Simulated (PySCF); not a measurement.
The vertical singlet excitations below were computed for one of the candidates. The calculation used PySCF, TDDFT CAM-B3LYP/def2-SVPD, vertical, gas phase, core orbitals frozen in the response. Geometries: GFN2-xTB, one conformer each.

```csv
state,E (eV),λ (nm),f
S1,4.06,305.4,0.0008
S2,4.47,277.1,0.020
S3,4.61,269.2,0.0025
S4,4.61,268.9,0.0000
S5,5.10,242.9,0.306
S6,5.22,237.7,0.294
S7,5.38,230.3,0.0000
S8,5.60,221.3,0.0086
```

Orbital energies (eV): HOMO-3 -10.16, HOMO-2 -9.15, HOMO-1 -8.71, HOMO -8.56, LUMO -1.30, LUMO+1 -1.06, LUMO+2 1.10.

**Question.** Which candidate is it?
A. `C1COCC[PH]1=O`
B. `Clc1pcccp1`
C. `C=CN1C=PC(C)=N1`

**Answer.** B. Its S1, at 4.06 eV, is the lowest among the candidates; the nearest of the others has S1 at 4.89 eV. S1 is HOMO→LUMO (64%), HOMO-1→LUMO+1 (34%). Löwdin shares by element: HOMO chlorine 29%, carbon 26% or more, phosphorus 22% (atoms not listed hold the other 23%); LUMO phosphorus 42%, carbon 36% or more (atoms not listed hold the other 22%). At the same level the other candidates give, for their lowest levels:
- `C=Cn1cpc(C)n1`: 4.89 eV (f 0.345); 5.38 eV (f 0.007); 5.71 eV (f 0.003); 6.10 eV (f 0.107); 6.16 eV (f 0.002); T1 3.32 eV; HOMO -7.68, LUMO -0.11 eV
- `O=[PH]1CCOCC1`: 7.26 eV (f 0.002); 7.33 eV (f 0.017); 7.64 eV (f 0.006); 7.72 eV (f 0.000); 7.85 eV (f 0.016); T1 7.03 eV; HOMO -9.12, LUMO 1.12 eV
Triplets come from the Tamm–Dancoff approximation.

Time and hardware: 3 timed runs behind this (TDDFT CAM-B3LYP/def2-SVPD; inputs of 10 to 16 atoms) needed 66 s to 2.3 min of wall time each, on one thread (processor not recorded).
